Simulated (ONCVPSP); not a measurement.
## lawrencium (Lr): variants of one ONCV potential

Base potential:

* Element: Lr (Z = 103)
* Generator: ONCVPSP 4.0.1
* Type: optimised norm-conserving Vanderbilt (ONCV)
* Functional: LDA (Perdew-Wang 92)
* Relativity: scalar-relativistic
* Frozen core: [Xe] 4f14 5d10
* Valence charge: 25
* Reference configuration: 5f14 6s2 6p6 7s2 (charge +1)
* Partial waves: 6s+7s: rc 2.15 bohr, ncon 5, nbas 9, qcut 4.9 1/bohr, 3 projectors, debl 0.6 Ha; 6p: rc 1.70 bohr, ncon 4, nbas 8, qcut 4.2 1/bohr, 2 projectors, debl 2 Ha; d scattering state at 0.08 Ha: rc 2.30 bohr, ncon 4, nbas 8, qcut 3.6 1/bohr, 2 projectors, debl 2.2 Ha; 5f: rc 1.40 bohr, ncon 4, nbas 8, qcut 12.9 1/bohr, 2 projectors, debl 3 Ha
* Local potential: polynomial inside 1.30 bohr (lpopt 4, dvloc0 -1 Ha)
* Core correction: polynomial model core, fcfact 0.2

In the d channel the program set the typed energies aside and used 0.050, 2.250 Ha.

All-electron outer shells of the reference configuration (LDA (PZ), scalar-relativistic, ld1.x):

```json
{"shell": "6s", "level (eV)": "-79.44", "outermost node (bohr)": "0.62", "outermost maximum (bohr)": "1.07"}
{"shell": "6p", "level (eV)": "-38.05", "outermost node (bohr)": "0.72", "outermost maximum (bohr)": "1.32"}
{"shell": "5f", "level (eV)": "-19.91", "outermost node (bohr)": "0.35", "outermost maximum (bohr)": "0.76"}
{"shell": "7s", "level (eV)": "-11.78", "outermost node (bohr)": "1.39", "outermost maximum (bohr)": "2.76"}
```

Cutoffs, loose and tight: the cutoffs (Ha) at which the residual kinetic energy of the hardest occupied pseudo-wave falls to 1 and 0.1 mHa per electron. They do not see the model core or the augmentation charge, which bear on the density cutoff. Test errors are all-electron minus pseudo excitation energies from the reference, over the configurations 5f14 6s2 6p6 7s2 7p1; 5f14 6s2 6p6 7s1; 5f14 6s2 6p6 7s0; 5f14 6s2 6p6 6d0.5 7s1.5 7p1. A dash means not determined; rows that change the core or the reference have their own tests.

```csv
change,outcome,"cutoff, loose","cutoff, tight",bound ghosts,GHOST(+) flags above zero,largest test error (meV)
base,"generated, projector energies reset by the program",65 Ha,72 Ha,none,s,-26
"p: rc 1.14; local potential polynomial inside 1.14 bohr (lpopt 4, dvloc0 -1 Ha)","generated, projector energies reset by the program",130 Ha,166 Ha,none,"s, p",-26
p: rc 1.44,"generated, projector energies reset by the program",89 Ha,103 Ha,none,"s, p",-26
p: rc 1.6,"generated, projector energies reset by the program",70 Ha,83 Ha,none,s,-26
p: rc 1.84,"generated, projector energies reset by the program",65 Ha,72 Ha,none,s,-26
p: rc 2.04,"generated, projector energies reset by the program",65 Ha,72 Ha,none,s,-26
p: rc 2.26,"generated, projector energies reset by the program",65 Ha,72 Ha,none,s,-26
p: rc 2.5,"generated, projector energies reset by the program",65 Ha,72 Ha,none,s,-26
```

Reading the sweep of the p radius (base included, trends over the rows without a ghost): The loose cutoff falls from 130 Ha at 1.14 to 65 Ha at 2.5 bohr. A larger radius leaves more room for a smooth pseudo-wave, so fewer plane waves are needed; a smaller one forces it to follow the all-electron wave where it bends sharply. The median size of the test errors (rows with all tests solved) stays near 6.2 meV.

Timing: 7 timed runs behind this needed 5.6 to 6.4 s of wall time each (median 5.8 s), on one thread (processor not recorded).
